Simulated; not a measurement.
Question: Charge is removed step by step from the 1s1/2 level of neutral helium, starting from [He]. Calculated with a radial shooting solver on a logarithmic mesh with Libxc functionals: Dirac Kohn-Sham, LDA (Slater exchange, Perdew-Wang correlation), spin-unpolarised, spherical densities, finite nucleus; Gaussian nuclear charge, rms radius 1.6755 fm. At the starting occupation the eigenvalue is -15.518 eV. Estimate the energy to remove one whole electron from this level, the eigenvalue at the end, and how far E(n) bends from a straight line.

Answer: Delta-SCF 26.488 eV; final eigenvalue -38.389 eV; the deviation from the straight line is -2.868 eV at 0.5 electron removed, the largest on the grid computed. Slater's transition state (half an electron removed) gives 26.254 eV. Integrating minus the eigenvalue over the occupation (Janak's theorem) gives 26.488 eV. The mean slope of the eigenvalue, de/dn, is 22.9 eV per electron. Ionisation energy of He in the NIST Atomic Spectra Database: 24.587 eV (measured).

Beside tabulated values, note that spin-unpolarised runs miss the spin-polarisation part of the exchange energy of open shells.

Time and hardware: 9 timed runs behind this needed 0.02 s of wall time each, on one thread (processor not recorded).
